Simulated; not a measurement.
Results of a calculation; reference values are marked as such.
Kinetic energies: the exact non-interacting value of the Kohn-Sham orbitals and orbital-free approximations, as 100 (|E| - |E exact|)/|E exact|, negative where the magnitude is too small. Species: Br2+ [Ar] 3d10 4s2 4p3; Mo+ [Kr] 4d5; Ge4+ [Ar] 3d10; Rf4+ [Rn] 5f14. Level of theory: non-relativistic Kohn-Sham, exchange-only LDA, spin-polarised, spherical densities, point nucleus (a radial shooting solver on a logarithmic mesh with Libxc functionals). Every spin shell is full or empty, so the densities are truly spherical. Functionals are evaluated on that one density, not self-consistently.

functional          Br2+      Mo+     Ge4+     Rf4+
exact (hartree)  2566.33  3969.08  2067.30  34316.3
Thomas-Fermi       -5.95    -5.58    -6.19    -4.23
TF + vW           +40.84   +38.42   +42.13   +28.15
TF + vW/9          -0.75    -0.69    -0.82    -0.63
TF + vW/5          +3.41    +3.22    +3.47    +2.25
APBEK              +0.08    +0.13    +0.02    +0.05
Perdew 92          -0.74    -0.68    -0.81    -0.62
Thakkar            -0.50    -0.51    -0.54    -0.84
Pearson            -1.11    -0.98    -1.23    -0.76
LKT               +22.01   +20.51   +22.83   +14.42
DePristo-Kress     -0.10    -0.07    -0.16    -0.20
Ernzerhof          -0.41    -0.38    -0.44    -0.45

Time and hardware: 4 timed runs behind this needed 0.22 to 0.47 s of wall time each, on one thread (processor not recorded).
